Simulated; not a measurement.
All-electron atom: Er4+ in [Kr] 4d10 4f10 5s2 5p5 5d1 (not the ground configuration). All-electron calculation, scalar-relativistic Kohn-Sham, LDA (Slater exchange, Perdew-Wang correlation), spin-polarised, spherical densities, point nucleus; open shells are filled with parallel spins first (spin-orbit coupling, left out, can overturn this in heavy ions). Program: a radial shooting solver on a logarithmic mesh with Libxc functionals.

Radial electron density D(r) = 4 pi r^2 rho(r):

```
   r/bohr * D(r) (the largest magnitude, 122, reaches the edge; | marks zero)
 0.002666 |         *
 0.003556 |              *
 0.004743 |                    *
 0.006326 |                           *
  0.00837 |                                  *
  0.01116 |                                       *
  0.01489 |                                        *
  0.01986 |                                      *
  0.02649 |                                   *
  0.03505 |                                       *
  0.04674 |                                                *
  0.06234 |                                                      *
  0.08315 |                                                *
   0.1109 |                                         *
   0.1467 |                                             *
   0.1957 |                                              *
    0.261 |                              *
   0.3482 |                      *
   0.4643 |                          *
   0.6193 |                    *
   0.8195 |          *
    1.093 |     *
    1.458 |   *
    1.944 |*
    2.593 *
    3.431 *
    4.576 *
```

D(r) has 4 maxima, at r = 0.0140, 0.0628, 0.175, 0.472 bohr, and minima at 0.0267, 0.115, 0.337 bohr, inside which lie 1.92, 11.14, 29.56 electrons.

The run behind this took 0.37 s on one thread (processor not recorded).
